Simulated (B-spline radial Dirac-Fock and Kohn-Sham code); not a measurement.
**Ionisation of each subshell: At⁺**

System: the At⁺ ion in the configuration 1s2 2s2 2p6 3s2 3p6 3d10 4s2 4p6 4d10 4f14 5s2 5p6 5d10 6s2 6p4, inside a Watson sphere of charge -1 and radius 3 Å (a model of the Madelung potential; inside it an electron's potential energy is raised by 4.8 eV); nuclear rms radius 5.5391 fm (A = 210).

Level of theory: Dirac-Fock (average of configuration) total-energy differences with a finite nucleus, the Breit interaction including its frequency dependence, and self-energy and vacuum-polarisation corrections; a radial B-spline solver. No correlation. Energies are counted from the vacuum level. Subshells whose hole state is unreliable or did not converge are left out.

All terms are in eV, carry their sign (relaxation lowers the binding energy) and add up to the binding energy; ⟨r⟩ is the mean radius of the orbital in the initial state.

```
  subshell  −ε (Koopmans)  relaxation    Gaunt  retardation      QED  binding energy  ⟨r⟩ (bohr)
    K (1s)        96388.7      -98.25  -403.32        38.26  -193.64         95731.7       0.015
   L1 (2s)        17633.2      -58.99   -46.88         3.50   -30.47         17500.3       0.064
L2 (2p1/2)        16926.9      -64.28   -79.89         8.08    -1.32         16789.5       0.052
L3 (2p3/2)        14323.2      -59.55   -52.49        11.95    -3.61         14219.5       0.061
   M1 (3s)         4380.8      -33.19    -8.81         0.61    -7.14          4332.2       0.165
M2 (3p1/2)         4062.7      -34.58   -15.31         1.30    -0.50          4013.6       0.156
M3 (3p3/2)         3468.7      -31.98    -9.62         2.33    -0.93          3428.5       0.173
M4 (3d3/2)         2956.8      -35.37    -6.73         0.63     0.54          2915.8       0.150
M5 (3d5/2)         2832.9      -34.48    -4.62         0.69     0.22          2794.7       0.155
   N1 (4s)         1076.4      -14.69    -1.83         0.12    -1.82          1058.1       0.363
N2 (4p1/2)          935.9      -14.73    -3.32         0.27    -0.08           918.0       0.363
N3 (4p3/2)          785.6      -13.32    -1.84         0.52    -0.19           770.8       0.397
N4 (4d3/2)          557.8      -13.36    -0.92         0.07     0.16           543.8       0.399
N5 (4d5/2)          529.5      -12.92    -0.44         0.08     0.09           516.3       0.410
N6 (4f5/2)          231.1      -13.21     0.26        -0.09     0.13           218.2       0.414
N7 (4f7/2)          224.4      -12.97     0.46        -0.09     0.11           211.9       0.419
   O1 (5s)          217.0       -4.99    -0.28         0.01    -0.38           211.4       0.796
O2 (5p1/2)          164.6       -4.66    -0.53         0.03     0.01           159.4       0.843
O4 (5d3/2)          56.32       -3.31    -0.01        -0.01     0.04           53.04       1.096
O5 (5d5/2)          52.15       -3.12     0.06        -0.01     0.03           49.11       1.132
   P1 (6s)          28.82       -0.76    -0.02         0.00    -0.06           27.97       1.969
 P2,3 (6p)          13.80       -0.48    -0.03         0.01     0.00           13.30       2.570
```

For the deepest level, K (1s), the Breit terms make up -0.381 % of the binding energy, QED -0.202 % and orbital relaxation -0.103 %.

Values without a named source are computed, but for edge energies of neutral atoms, which are taken from tables.
